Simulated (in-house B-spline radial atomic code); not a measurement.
Inner levels of hassium as electrons are removed. A shift is the extra binding of the orbital against the neutral atom ([Rn] 5f14 6d6 7s2). The density at the nucleus is averaged over the nuclear charge. Computed with a radial B-spline atomic code at the basis-set limit: Dirac-Hartree-Fock, average of the configuration, finite nuclei.

| ion | configuration | shift of 2p1/2 (eV) | shift of 2s1/2 (eV) | shift of 3p1/2 (eV) | radius of 2p1/2 (bohr) | radius of 2s1/2 (bohr) | radius of 3p1/2 (bohr) | Σ<r²> (bohr²) | change of density at nucleus (bohr⁻³) |
| --- | --- | --- | --- | --- | --- | --- | --- | --- | --- |
| Hs77+ | [Ar] 3d10 4s2 4p1 | 5517.04 | 5492.27 | 5225.26 | 0.033846 | 0.043082 | 0.10384 | 0.46126 | -21287.6 |
| Hs78+ | [Ar] 3d10 4s2 | 5664.27 | 5636.6 | 5351.38 | 0.033839 | 0.043073 | 0.10376 | 0.39619 | -25419.6 |
| Hs79+ | [Ar] 3d10 4s1 | ? | ? | ? | ? | ? | ? | ? | ? |
| Hs80+ | [Ar] 3d10 | 5972.82 | 5931.97 | 5617.71 | 0.033821 | 0.043065 | 0.10358 | 0.28295 | -302799 |
| Hs81+ | [Ar] 3d9 | 6240.06 | 6196.07 | 5825.84 | 0.033807 | 0.043047 | 0.10325 | 0.26683 | -294159 |
| Hs82+ | [Ar] 3d8 | 6509.65 | 6462.43 | 6035.43 | 0.033791 | 0.043029 | 0.10292 | 0.25103 | -285398 |
| Hs83+ | [Ar] 3d7 | 6781.61 | 6731.04 | 6246.46 | 0.033776 | 0.04301 | 0.10259 | 0.23555 | -276517 |
| Hs84+ | [Ar] 3d6 | ? | ? | ? | ? | ? | ? | ? | ? |
| Hs85+ | [Ar] 3d5 | 7332.6 | 7275 | 6672.88 | 0.033744 | 0.042972 | 0.10193 | 0.2055 | -258391 |
| Hs86+ | [Ar] 3d4 | 7611.64 | 7550.35 | 6888.26 | 0.033727 | 0.042952 | 0.1016 | 0.19092 | -249145 |
| Hs87+ | [Ar] 3d3 | ? | ? | ? | ? | ? | ? | ? | ? |
| Hs88+ | [Ar] 3d2 | 8176.78 | 8107.77 | 7323.37 | 0.033693 | 0.042911 | 0.10095 | 0.16259 | -230286 |
| Hs89+ | [Ar] 3d1 | 8462.89 | 8389.84 | 7543.1 | 0.033676 | 0.04289 | 0.10062 | 0.14884 | -220672 |
| Hs90+ | [Ne] 3s2 3p6 | 8751.36 | 8674.14 | 7764.28 | 0.033658 | 0.042868 | 0.10029 | 0.13536 | -210934 |

Question: Fill in the row of Hs79+.

Answer: shift of 2p1/2 (eV): 5818.06; shift of 2s1/2 (eV): 5783.84; shift of 3p1/2 (eV): 5484.2; radius of 2p1/2 (bohr): 0.03383; radius of 2s1/2 (bohr): 0.043069; radius of 3p1/2 (bohr): 0.10367; Σ<r²> (bohr²): 0.33923; change of density at nucleus (bohr⁻³): -163068.

Question: Fill in the row of Hs84+.

Answer: shift of 2p1/2 (eV): 7055.92; shift of 2s1/2 (eV): 7001.9; shift of 3p1/2 (eV): 6458.95; radius of 2p1/2 (bohr): 0.03376; radius of 2s1/2 (bohr): 0.042991; radius of 3p1/2 (bohr): 0.10226; Σ<r²> (bohr²): 0.22038; change of density at nucleus (bohr⁻³): -267515.

Question: Fill in the row of Hs87+.

Answer: shift of 2p1/2 (eV): 7893.03; shift of 2s1/2 (eV): 7827.94; shift of 3p1/2 (eV): 7105.09; radius of 2p1/2 (bohr): 0.03371; radius of 2s1/2 (bohr): 0.042932; radius of 3p1/2 (bohr): 0.10127; Σ<r²> (bohr²): 0.17662; change of density at nucleus (bohr⁻³): -239776.

Timing: 15 timed runs behind this took 0.31 to 2 s of wall time each (median 0.55 s), on one thread (processor not recorded).
